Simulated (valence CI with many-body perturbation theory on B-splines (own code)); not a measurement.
Values are calculated unless marked as measured or tabulated.
# Ladder of approximations for Ac57+

Method: configuration interaction combined with many-body perturbation theory (CI+MBPT): four valence electrons over a frozen Dirac-Fock core [Ar] 3d10, radial functions for each j: 11 s, 11 p, 9 d, 7 f, 5 g, 2 h, 1 i, with the one-electron correlation potential Σ1 (screened to all orders), the two-electron term Σ2, the three-electron term Σ3, Breit, model QED; selected single and double excitations, second order for the rest (own B-spline code, finite nucleus).

The last digits are not significant, and no measured levels were compared; by estimate large intervals hold to a few tenths of a per cent, small ones and those within an open d or f shell to about a per cent.

Each rung adds one term. CI alone is the Dirac-Coulomb CI over the frozen core; QED comes last and gives the full result, which names the levels. Energies are above (4s^2 4p1/2^2) J=0 on the same rung, in Ry.

Levels are named by their leading jj configuration (3d3/2^4 stands for four electrons in 3d with j = 3/2), which in mixed levels can hold well under half, so a name can repeat and another be missing. Letters in brackets count levels of one name in rising energy.

```tsv
Level	CI alone	Σ1	Σ2	Σ3	Breit	QED	Full
(4s^2 4p1/2 4p3/2) J=1	18.823	+0.0321	+0.0242	+0.0014	-0.2102	+0.0131	18.684
(4s^2 4p1/2 4p3/2) J=2	19.242	+0.0321	+0.0190	+0.0006	-0.2170	+0.0130	19.089
(4s 4p1/2^2 4p3/2) J=2	28.988	+0.0194	+0.0263	+0.0033	-0.0560	-0.1790	28.802
(4s 4p1/2^2 4p3/2) J=1	30.424	+0.0191	-0.0219	+0.0016	-0.0581	-0.1736	30.191
(4s^2 4p1/2 4d3/2) J=2	34.158	+0.0074	+0.0092	+0.0031	-0.2532	-0.0331	33.891
(4s^2 4p1/2 4d3/2) J=1	36.067	+0.0086	-0.0792	-0.0006	-0.2383	-0.0402	35.717
(4s^2 4p3/2^2) J=2	38.377	+0.0642	+0.0411	+0.0012	-0.4203	+0.0249	38.088
(4s^2 4p1/2 4d5/2) J=2	39.126	+0.0204	-0.0391	+0.0017	-0.3173	-0.0258	38.766
(4s^2 4p1/2 4d5/2) J=3	39.217	+0.0204	-0.0269	+0.0013	-0.3306	-0.0237	38.857
(4s^2 4p3/2^2) J=0	39.260	+0.0643	+0.0299	-0.0005	-0.4118	+0.0249	38.967
(4s 4p1/2^2 4d3/2) J=1	44.430	-0.0052	+0.0049	+0.0045	-0.0811	-0.2263	44.126
(4s 4p1/2^2 4d3/2) J=2	44.816	-0.0049	+0.0012	+0.0035	-0.0884	-0.2259	44.501
(4s 4p1/2 4p3/2^2) J=2 [a]	47.398	+0.0509	+0.0592	+0.0043	-0.2607	-0.1651	47.087
(4s 4p1/2 4p3/2^2) J=3	48.296	+0.0512	+0.0419	+0.0033	-0.2766	-0.1640	47.952
(4s 4p1/2 4p3/2^2) J=0	48.823	+0.0510	+0.0421	+0.0023	-0.2582	-0.1616	48.499
(4s 4p1/2^2 4d5/2) J=3	49.145	+0.0078	-0.0269	+0.0043	-0.1683	-0.2144	48.747
(4s 4p1/2 4p3/2^2) J=1 [a]	49.610	+0.0513	+0.0031	+0.0018	-0.2659	-0.1625	49.238
(4s 4p1/2 4p3/2^2) J=2 [b]	49.765	+0.0509	-0.0089	+0.0021	-0.2774	-0.1575	49.374
(4s 4p1/2 4p3/2^2) J=1 [b]	49.918	+0.0517	-0.0309	+0.0014	-0.2596	-0.1665	49.514
(4s 4p1/2^2 4d5/2) J=2	49.923	+0.0077	-0.0399	+0.0013	-0.1580	-0.2174	49.517
(4s^2 4p3/2 4d3/2) J=2	54.606	+0.0408	-0.0450	+0.0013	-0.4459	-0.0318	54.125
(4s^2 4p3/2 4d3/2) J=3	54.761	+0.0399	-0.0266	+0.0010	-0.4649	-0.0219	54.288
(4s^2 4p3/2 4d3/2) J=1	54.782	+0.0404	-0.0384	+0.0014	-0.4502	-0.0265	54.309
(4s^2 4p3/2 4d3/2) J=0	54.772	+0.0404	-0.0354	+0.0015	-0.4412	-0.0267	54.310
(4s^2 4p1/2 4f5/2) J=3	55.605	+0.0160	-0.0270	-0.0043	-0.3704	-0.0344	55.185
(4s^2 4p1/2 4f5/2) J=2	56.190	+0.0160	-0.0327	-0.0070	-0.3599	-0.0346	55.772
(4s^2 4p1/2 4f7/2) J=3	57.197	+0.0251	-0.0384	-0.0065	-0.4058	-0.0314	56.740
(4s^2 4p1/2 4f7/2) J=4	57.223	+0.0253	-0.0273	-0.0067	-0.4222	-0.0293	56.763
(4s^2 4p3/2 4d5/2) J=4	57.554	+0.0522	+0.0279	+0.0037	-0.5362	-0.0107	57.091
(4s^2 4p3/2 4d5/2) J=2	58.077	+0.0525	+0.0016	+0.0029	-0.5281	-0.0137	57.592
(4s^2 4p3/2 4d5/2) J=3	59.309	+0.0520	-0.0569	-0.0007	-0.5293	-0.0133	58.761
```

The middle columns are the shifts that each term adds.

Problem. How does the ionisation energy move along the ladder, and which term matters most?

Solution. CI alone 3817.1, + Σ1 3819.3, + Σ2 3819.7, + Σ3 3819.6, + Breit 3813.5, + QED 3813.2 eV. The largest step is Breit, -6.1 eV. NIST lists 3811 ± 6 eV (theoretical).

The calculation behind this took 3.9 min of wall time on one thread of Arm Neoverse V1. The host was shared with other jobs, which can slow a run.
